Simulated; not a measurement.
`[SiH3][Si]1([SiH3])BC1` + `N=C(O)F` → `N=C(F)O[SiH3]` + `[SiH3][SiH]1BC1`  (cleavage of the Si–Si bond)

Computed with an electronic-structure code on PBE0-D4/def2-TZVP structures; ΔE is electronic, products minus reactants. CCSD(T)/CBS adds triple-zeta CCSD(T) − MP2 to the extrapolated MP2 energy (def2 sets, frozen cores). Functionals use def2-TZVPP. One conformer a species, not always the lowest.

`[SiH3][Si]1([SiH3])BC1`:

Cartesian coordinates in Å:
```
Si 0.382 2.253 0.343
Si -0.372 0.073 -0.006
Si 0.032 -1.450 1.699
B -1.256 -0.301 -1.676
C 0.080 -0.966 -1.699
H -0.343 2.860 1.493
H 1.840 2.278 0.647
H 0.132 3.072 -0.873
H -0.287 -2.815 1.197
H -0.823 -1.148 2.878
H 1.455 -1.416 2.132
H -1.921 0.262 -2.484
H 0.795 -0.822 -2.508
H 0.286 -1.881 -1.144
```

`N=C(O)F`:

Z-matrix (Å, degrees):
```
C
O 1 1.323
F 1 1.325 2 108.5
N 1 1.249 2 125.5 3 -180.0
H 2 0.965 1 106.6 3 180.0
H 4 1.013 1 112.0 2 -180.0
```

`N=C(F)O[SiH3]`:

Z-matrix (Å, degrees):
```
Si
O 1 1.675
H 1 1.475 2 104.6
H 1 1.483 2 109.3 3 119.9
H 1 1.483 2 109.2 3 -120.0
C 2 1.328 1 124.3 3 179.7
F 6 1.318 2 108.4 1 -179.4
N 6 1.250 2 132.3 1 0.6
H 8 1.014 6 113.3 2 0.0
```

`[SiH3][SiH]1BC1`:

```xyz
11

Si   -0.613    1.836    0.207
Si   -0.043   -0.124   -0.898
B    -0.292   -1.933   -0.318
C     0.743   -1.313    0.556
H    -1.084    1.474    1.571
H    -1.704    2.542   -0.517
H     0.548    2.759    0.325
H     0.646    0.109   -2.199
H    -0.418   -3.013   -0.794
H     0.508   -0.560    1.310
H     1.708   -1.778    0.756
```

```json
{"level": "B2PLYP", "ΔE (kJ/mol)": "-52.4"}
{"level": "HF/CBS(def2)", "ΔE (kJ/mol)": "-73.4"}
```

**Question.** What does CCSD(T)/CBS give? (An estimate is asked.)

**Answer.** Computed: -48.8 kJ/mol. The listed levels differ from it by -3.6, -24.6 kJ/mol.

Largest T1 diagnostic among the species: 0.015.

From PBE to PBE0 (25 % exact exchange), in def2-TZVPP and without D4, ΔE moves by −5.6 kJ/mol. The D4 term adds +3.3 kJ/mol with B3LYP and +2.3 kJ/mol with PBE0; it sums over pairs of atoms, weighted by their polarisabilities, and B3LYP, whose exchange is more repulsive, gets the larger term. In def2-TZVPP, CCSD(T) changes the Hartree–Fock value by +22.7 kJ/mol (the triples alone add +3.8 kJ/mol) and MP2 changes it by +19.6 kJ/mol.

B3LYP here is the variant with VWN-RPA as its local correlation; programs differ in this.

CCSD(T)/CBS has its own doubt, a few kJ/mol and more with outer-core shells, so smaller differences from it don't rank the levels.

Wall-clock times of runs on species here (6 to 14 atoms): PBE0-D4/def2-TZVPP single point (4 runs), 1.2 to 7.5 s each on 2 to 4 threads; PBE0-D4/def2-TZVP relaxation (4 runs), 15 to 96 s each on 2 to 4 threads; PBE0-D4/def2-TZVP vibrational analysis (3 runs), 36 s to 3.4 min each on 2 threads; CCSD(T)/def2-TZVPP single point (4 runs), 21 s to 7.4 min each on 2 to 4 threads. They ran on various Arm Neoverse and Intel Xeon processors. The hosts were shared, and the program was a development build.
